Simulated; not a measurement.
Zr, 40 electrons, occupied as [Ar] 3d10 4s2 4p5 4d2 5s2 5p1 (not the ground configuration).

Method: Dirac Kohn-Sham, BLYP, spin-unpolarised, spherical densities, finite nucleus; open shells fill j = l - 1/2 first; Fermi nuclear charge, rms radius 4.2694 fm; computed with a radial shooting solver on a logarithmic mesh with Libxc functionals.

Energy parts (hartree):
part                       energy
total                 -3598.24031
kinetic                3718.70806
electron-nucleus      -8674.34964
Hartree                1471.68499
exchange-correlation   -114.28372

Orbitals (lengths in bohr, moments of r in powers of bohr; r(90%) holds 90 % of the orbital's charge):
orbital  occ.  eigenvalue (hartree)  r(90%)      <r>      <r^4>
1s1/2       2             -655.1736  0.0664  0.03706  8.869e-06
2s1/2       2             -90.99463   0.251   0.1623   0.001672
2p1/2       2             -83.33420   0.227   0.1386   0.001120
2p3/2       4             -80.17655   0.233   0.1430   0.001241
3s1/2       2             -15.11942   0.679   0.4584    0.09060
3p1/2       2             -12.26759   0.690   0.4549    0.09608
3p3/2       4             -11.76460   0.705   0.4654     0.1049
3d3/2       4              -6.73242   0.725   0.4502     0.1191
3d5/2       6              -6.64048   0.730   0.4538     0.1226
4s1/2       2              -2.20771    1.74    1.198      4.006
4p1/2       2              -1.42849    1.96    1.321      6.338
4p3/2       3              -1.35956    2.00    1.350      6.927
4d3/2       2              -0.26404    3.15    1.975      44.54
4d5/2       0              -0.25780    3.18    1.993      46.32
5s1/2       2              -0.21565    5.03    3.409      277.0
5p1/2       1              -0.08577    6.82    4.491      940.2
5p3/2       0              -0.08053    7.01    4.612       1049

The highest occupied level is 5p1/2 at -2.334 eV. The configuration is held as typed, so some empty levels lie below it. Summed over all electrons, <r^2> = 77.47 bohr^2, which gives a Langevin (diamagnetic) susceptibility term of -61.4 x 10^-6 cm^3/mol. The electron density at the nucleus is 7.479e+04 e/bohr^3. The density falls to 0.001 e/bohr^3 at r = 5.28 bohr.

Run on one thread of a shared host, so times are rough (Arm Neoverse V2): 0.14 s of CPU time, 0.14 s wall, 15 iterations on 2440 mesh points.
